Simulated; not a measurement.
Results of a calculation; reference values are marked as such.
Ionisation ladder of lanthanum, from La XLV to La LIV. Each ion is in the ground configuration listed by NIST, and IE = E(next ion) - E(this ion). Code: a radial shooting solver on a logarithmic mesh with Libxc functionals. Model: non-relativistic Kohn-Sham, TPSS, spin-polarised, spherical densities, point nucleus; open shells are filled with parallel spins first (spin-orbit coupling, left out, can overturn this in heavy ions); meta-GGA in the generalised Kohn-Sham scheme; relativity is left out, which matters for an element this heavy.

species,configuration,E (hartree),"IE, Delta-SCF (eV)",<r> HOMO (bohr),"IE, NIST (eV)",kind,error (eV)
La XLV,[Ne] 3s2 3p1,-6402.8843,3380.8,0.253,3515,theory,-134.2
La XLVI,[Ne] 3s2,-6278.6410,3556.5,0.265,3704,theory,-147.5
La XLVII,[Ne] 3s1,-6147.9426,3647.6,0.264,3800,theory,-152.4
La XLVIII,[Ne],-6013.8972,8632.7,0.0950,8669,theory,-36.3
La XLIX,[He] 2s2 2p5,-5696.6527,8865.5,0.0943,8914,theory,-48.5
La L,[He] 2s2 2p4,-5370.8529,9092.6,0.0937,9184,theory,-91.4
La LI,[He] 2s2 2p3,-5036.7072,9410.0,0.0927,9437,theory,-27.0
La LII,[He] 2s2 2p2,-4690.8971,9651.3,0.0921,10136,theory,-484.7
La LIII,[He] 2s2 2p1,-4336.2189,9886.6,0.0915,10426,theory,-539.4
La LIV,[He] 2s2,-3972.8937,10218.4,0.108,10789,theory,-570.6

Reference values: NIST Atomic Spectra Database (exp. = measured, semi-emp. = semi-empirical, theory = theoretical value adopted there). The ionisation energy per charge of the ion left behind rises most, in proportion, at La XLVIII ([Ne]), from 77.608 to 179.85 eV. Relativity is left out here, which matters for elements this heavy. Open shells are spherical and high-spin; term and fine-structure splittings are not resolved.

Time and hardware: 11 timed runs behind this needed 0.05 to 0.47 s of wall time each (median 0.07 s), on one thread (processor not recorded).
